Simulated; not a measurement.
One composition, many first guesses: In2H4. Multiplicity 1 throughout.

Level of theory: PBE-D3(BJ)/def2-TZVP with def2 ECPs, restricted.

```tsv
	start	first stationary point	final structure	point group	ΔE (kcal/mol)
A	two monomers face to face	minimum	three-dimensional, 5 bonds (2 In with 3 neighbours) [InH2][InH2]	D2d	0.0
B	three ligands on one centre, atom In1	minimum	network as at the start; three-dimensional, 5 bonds (1 In with 2 neighbours, 1 In with 4 neighbours)	Cs	1.1
C	two intended bridges, planar ring	saddle of order 2 (D2h; mode on H)	three-dimensional, 5 bonds (1 In with 2 neighbours, 1 In with 4 neighbours)	Cs	1.1
D	trans-bent	first-order saddle (D2h; mode on H; against the end: In–In 2.83 against 2.78 Å; H–In–In–H torsions 0/180° against 90°)	network as at the start; three-dimensional, 5 bonds (2 In with 3 neighbours) [InH2][InH2]	D2d	0.0
E	direct bond, ends eclipsed	first-order saddle (D2h; mode on H; against the end: In–In 2.83 against 2.78 Å; H–In–In–H torsions 0/180° against 90°)	network as at the start; three-dimensional, 5 bonds (2 In with 3 neighbours) [InH2][InH2]	D2d	0.0
F	direct bond, ends staggered	minimum	network as at the start; three-dimensional, 5 bonds (2 In with 3 neighbours) [InH2][InH2]	D2d	0.0
G	two intended bridges, folded	saddle of order 2 (C2v; mode on H)	three-dimensional, 5 bonds (1 In with 2 neighbours, 1 In with 4 neighbours); against B: In–In 2.92 against 2.83 Å; H–In 1.74/1.81 against 1.72/1.79/1.84 Å; sorted bond angles differing by up to 40°	C3v	1.8
```

A symmetric start tends to keep its symmetry and may stop on a saddle point; such points were followed down their imaginary modes. ΔE is the electronic energy of the final structure above the lowest one found. Bonds are judged by distance (1.2 times the sum of covalent radii, 1.32 for bridging hydrogen, 1.5 where pieces are held stiffly; atoms across a flat four-ring of two O, N, S or halogen bridges, and doubly bridged s-block atoms, are not joined). A few starts can't show that the lowest structure is among them.
Spin–orbit coupling is left out, which matters for heavy atoms.
